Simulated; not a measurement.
Species: Tb3+. Configuration: [Xe] 4f7.75 5d0.25 (fractional occupations, a model configuration).

All-electron calculation, scalar-relativistic Kohn-Sham, exchange-only LDA, spin-polarised, spherical densities, finite nucleus; open shells are filled with parallel spins first (spin-orbit coupling, left out, can overturn this in heavy ions); Fermi nuclear charge, rms radius 5.06 fm. Program: a radial shooting solver on a logarithmic mesh with Libxc functionals.

Energy parts (hartree):
part                   energy
total             -11692.5403
kinetic            12584.8805
electron-nucleus  -28516.3250
Hartree             4479.8015
exchange            -240.8972

Orbitals (lengths in bohr, moments of r in powers of bohr; <r^-3> diverges for s and p1/2):
1s up: occ. 1; eigenvalue (hartree) -1904.846
1s down: occ. 1; eigenvalue (hartree) -1904.846
2s up: occ. 1; eigenvalue (hartree) -316.7834
2s down: occ. 1; eigenvalue (hartree) -316.7792
2p up: occ. 3; eigenvalue (hartree) -281.7745; <r^-3> 12090
2p down: occ. 3; eigenvalue (hartree) -281.7715; <r^-3> 12090
3s up: occ. 1; eigenvalue (hartree) -71.22782
3s down: occ. 1; eigenvalue (hartree) -71.12699
3p up: occ. 3; eigenvalue (hartree) -60.42774; <r^-3> 2549
3p down: occ. 3; eigenvalue (hartree) -60.32764; <r^-3> 2555
3d up: occ. 5; eigenvalue (hartree) -46.29991; <r^-3> 342.8
3d down: occ. 5; eigenvalue (hartree) -46.22176; <r^-3> 343.7
4s up: occ. 1; eigenvalue (hartree) -15.13296
4s down: occ. 1; eigenvalue (hartree) -14.91016
4p up: occ. 3; eigenvalue (hartree) -11.56819; <r^-3> 575.2
4p down: occ. 3; eigenvalue (hartree) -11.34756; <r^-3> 574.3
4d up: occ. 5; eigenvalue (hartree) -6.66968; <r^-3> 64.86
4d down: occ. 5; eigenvalue (hartree) -6.45302; <r^-3> 64.60
4f up: occ. 7; eigenvalue (hartree) -1.34217; <r^-3> 9.126
4f down: occ. 0.75; eigenvalue (hartree) -1.14695; <r^-3> 8.786
5s up: occ. 1; eigenvalue (hartree) -2.84371
5s down: occ. 1; eigenvalue (hartree) -2.72601
5p up: occ. 3; eigenvalue (hartree) -1.95591; <r^-3> 83.80
5p down: occ. 3; eigenvalue (hartree) -1.86427; <r^-3> 78.94
5d up: occ. 0.25; eigenvalue (hartree) -0.90774; <r^-3> 5.122
5d down: occ. 0; eigenvalue (hartree) -0.85879; <r^-3> 4.630
5f up: occ. 0; eigenvalue (hartree) -0.32761; <r^-3> 0.1904
5f down: occ. 0; eigenvalue (hartree) -0.31286; <r^-3> 0.1983
6s up: occ. 0; eigenvalue (hartree) -0.82938
6s down: occ. 0; eigenvalue (hartree) -0.79920
6p up: occ. 0; eigenvalue (hartree) -0.62586; <r^-3> 14.49
6p down: occ. 0; eigenvalue (hartree) -0.60039; <r^-3> 13.94
6d up: occ. 0; eigenvalue (hartree) -0.38129; <r^-3> 1.095
6d down: occ. 0; eigenvalue (hartree) -0.36517; <r^-3> 0.9917

The highest occupied level is 5d up at -24.701 eV. Summed over all electrons, <r^2> = 35.46 bohr^2, which gives a Langevin (diamagnetic) susceptibility term of -28.1 x 10^-6 cm^3/mol. The spin density at the nucleus is -1.21 e/bohr^3 (1s 0.01, 2s -1.56, 3s -16.20, 4s 1.82, 5s 14.71). The density falls to 0.001 e/bohr^3 at r = 3.29 bohr. Spin moment in Bohr magnetons: 6.5. The electron density at the nucleus is 7.173e+05 e/bohr^3 (large components only).

Timing: the run behind this took 0.32 s of wall time on one thread (processor not recorded).
